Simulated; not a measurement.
Calculated with an electronic-structure code (gas phase, PBE0-D4/def2-TZVP geometries, no zero-point term in ΔE). CBS: MP2 limit from def2 TZ/QZ plus the TZ coupled-cluster correction, frozen cores. DFT in def2-TZVPP. def2 core potentials past Kr. For Sb outer-core shells are correlated without core-valence functions, which leaves a few kJ/mol of doubt a bond. Each species was taken in one conformer, which may not be the lowest.

`FB(F)[CH2][SbH2]` + `CCO` → `CCOB(F)F` + `[CH3][SbH2]`  (ligand exchange at a B–C bond)

`FB(F)[CH2][SbH2]`:

Cartesian coordinates in Å:
```
F -1.793 0.872 -0.735
B -0.526 0.531 -0.928
F 0.225 1.423 -1.560
C 0.045 -0.806 -0.424
Sb 0.805 -0.529 1.612
H -0.702 -1.596 -0.342
H 0.900 -1.161 -0.999
H 1.618 0.929 1.239
H -0.572 0.338 2.137
```

`CCO`:

Cartesian coordinates in Å:
```
C 0.838 0.350 0.099
C -0.606 0.099 -0.279
O -0.977 -1.259 -0.157
H 1.103 1.399 -0.055
H 1.506 -0.269 -0.504
H 1.015 0.116 1.154
H -0.772 0.353 -1.328
H -1.271 0.740 0.317
H -0.835 -1.529 0.754
```

`CCOB(F)F`:

```xyz
11

C    -0.067   -0.473    1.354
C     0.518   -0.609   -0.030
O    -0.435   -0.237   -1.023
B    -0.499    1.007   -1.510
F     0.331    1.974   -1.130
F    -1.417    1.305   -2.412
H     0.651   -0.821    2.100
H    -0.977   -1.068    1.448
H    -0.308    0.569    1.576
H     0.782   -1.647   -0.241
H     1.421   -0.001   -0.133
```

`[CH3][SbH2]`:

Z-matrix (Å, degrees):
```
C
Sb 1 2.162
H 1 1.088 2 111.0
H 1 1.090 2 108.7 3 120.8
H 1 1.090 2 108.7 3 -120.8
H 2 1.711 1 94.2 3 -45.5
H 2 1.711 1 94.2 3 46.1
```

| species | ωB97M-V energy (Eh) |
| --- | --- |
| `FB(F)[CH2][SbH2]` | -505.41645 |
| `CCO` | -155.02780 |
| `CCOB(F)F` | -379.19941 |
| `[CH3][SbH2]` | -281.28558 |

Task: Work out ΔE.

Result: ΔE = (-379.19941) + (-281.28558) − (-505.41645) − (-155.02780) = -0.04074 Eh = -25.6 kcal/mol. CCSD(T)/CBS gives -25.1 kcal/mol.

Largest T1 diagnostic among the species: 0.013.

At CCSD(T), def2-SVP lies −4.4 kcal/mol from the extrapolated value and def2-TZVPP −0.5 kcal/mol. In def2-TZVPP, CCSD(T) changes the Hartree–Fock value by +4.1 kcal/mol (the triples alone add +0.5 kcal/mol) and MP2 changes it by +4.5 kcal/mol. From BLYP to BHLYP (50 % exact exchange), in def2-TZVPP and without D4, ΔE moves by −2.1 kcal/mol.

Wall-clock times of runs on species here (7 to 11 atoms): PBE0-D4/def2-TZVPP single point (4 runs), 2.2 to 4.5 s each; CCSD(T)/def2-SVP single point (4 runs), 1.2 to 14 s each; B97M-V/def2-TZVPP single point (4 runs), 3.4 to 15 s each; PBE0-D4/def2-TZVP relaxation (4 runs), 7 to 57 s each; PBE0-D4/def2-TZVP vibrational analysis (4 runs), 37 s to 4.2 min each; CCSD(T)/def2-TZVPP single point (4 runs), 18 s to 6.7 min each. They ran on 2 to 4 threads of Arm Neoverse N1 (where recorded). Some hosts were shared, and the program was a development build.
